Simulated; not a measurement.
`COC(=O)c1ccco1` + CH₃OH → `COC(=O)OC` + `c1ccoc1` at 500 K and 1 bar (substitution at a C–C bond).

Gas-phase electronic energies from the program, PBE0-D4/def2-TZVP geometries. CCSD(T)/CBS is the MP2 limit (def2-TZVPP, def2-QZVPP) plus CCSD(T) − MP2 in def2-TZVPP, frozen cores. This one scheme is used for every species. One conformer a species, not always the lowest.

```csv
species,CCSD(T)/CBS energy (Eh),H − E (kJ/mol),S (J/(mol·K))
`COC(=O)c1ccco1`,-457.41733,354.4,453.5
CH₃OH,-115.61712,157.0,265.4
`COC(=O)OC`,-343.28650,296.9,396.4
`c1ccoc1`,-229.75407,214.3,309.6
```

H − E and S are ideal-gas, rigid-rotor, harmonic terms from PBE0-D4/def2-TZVP, for one conformer and one mirror image of each species. 1 Eh = 2625.50 kJ/mol, R = 8.31446 J/(mol·K).

By hand: ΔE, ΔH, ΔS and ΔG.

ΔE = (-343.28650) + (-229.75407) − (-457.41733) − (-115.61712) = -0.00612 Eh = -16.1 kJ/mol. Δ(H − E) = 296.9 + 214.3 − 354.4 − 157.0 = -0.2, so ΔH = -16.3 kJ/mol. ΔS = 396.4 + 309.6 − 453.5 − 265.4 = -12.9 J/(mol·K). ΔG = -16.3 − 500 × (-12.9)/1000 = -9.9 kJ/mol.

By hand: the equilibrium constant, and the temperature at which ΔG would vanish if ΔH and ΔS stayed fixed.

log₁₀ K = −ΔG/(RT ln 10) = 1.0. ΔG = 0 at ΔH/ΔS = 1264 K, though so small a ΔS makes that figure unsure.

TΔS isn't small against ΔH here. A doubt of 5 kJ/mol in ΔE shifts log₁₀ K by 0.5 here. Other conformers and mirror images would add mixing entropy, several J/(mol·K) or more a flexible species. These are equilibria of isolated gas molecules and say nothing of rates. Largest T1 diagnostic: 0.015 (customary marks: 0.02 for closed shells, 0.045 for open ones).

Wall-clock times of runs on species here (6 to 15 atoms): PBE0-D4/def2-TZVPP single point (4 runs), 1.2 to 7 s each on 2 to 4 threads, plus one NVIDIA H100 GPU for one of the runs; PBE0-D4/def2-TZVP vibrational analysis (4 runs), 29 s to 4.6 min each on 2 to 4 threads, plus one NVIDIA H100 GPU for one of the runs. They ran on AMD EPYC 7R13 or AMD EPYC 9R45 (where recorded). Some hosts and some GPUs were shared, and the program was a development build.
